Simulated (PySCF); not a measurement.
**Yb(NC)3 relaxed at several levels**

Computed with PySCF 2.14.0, def2-SVP on the ligands, density fitting, scalar-relativistic core potentials, no spin-orbit coupling, vacuum. Each row is relaxed at its own level from the same template. Distances are means of the shortest metal–ligand contacts, charges and spins Mulliken's; removal energies are rigid, with the ligand's formal charge and no counterpoise, so too large; for an anion taken off a cation in vacuum most of it is the attraction of opposite charges, and multiply charged cations can part far more cheaply with an electron moved from ligand to metal. lcecp potentials hold a fixed number of 4f electrons in the core, out of states, spins and gaps. Ligands: NC cyanide bound by N.

```csv
level,basis on the metal,point group,M–NC (Å),charge on M (e),removal of one NC (eV),"strongest infrared band, degenerate modes summed (cm⁻¹)",unstable modes (below −25 cm⁻¹)
B3LYP,lcecp-1-SVP with ECP59,D3h,2.159,1.27,9.29,2111,0
PBE0,lcecp-1-SVP with ECP59,D3h,2.150,1.36,9.27,2135,0
```

Task: What does the calculation give for PBE, lcecp-1-SVP with ECP59?

Result: point group: D3h, M–NC (Å): 2.156, charge on M (e): 1.17, removal of one NC (eV): 9.24, strongest infrared band, degenerate modes summed (cm⁻¹): 2039, unstable modes (below −25 cm⁻¹): 0 (lowest -12 cm⁻¹, within noise).
```xyz
7

Yb    0.0000    0.0000    0.0000
N     2.1563    0.0000    0.0000
C     3.3560    0.0000    0.0000
N    -1.0781    1.8674    0.0000
C    -1.6780    2.9064    0.0000
N    -1.0782   -1.8674    0.0000
C    -1.6780   -2.9064    0.0000
```

Members with unstable modes aren't minima as they stand: saddle points kept by symmetry or, where the modes are soft, flat surfaces and noise. One start shape was tried for each, so a minimum needn't be the lowest isomer.

Cost: 12 timed runs behind this (inputs of 7 atoms) needed 1.3 s to 2.6 min of wall time each (median 32 s), on 2 threads of various AMD EPYC, Arm Neoverse and Intel Xeon processors. The hosts were shared with other jobs, which can slow a run.
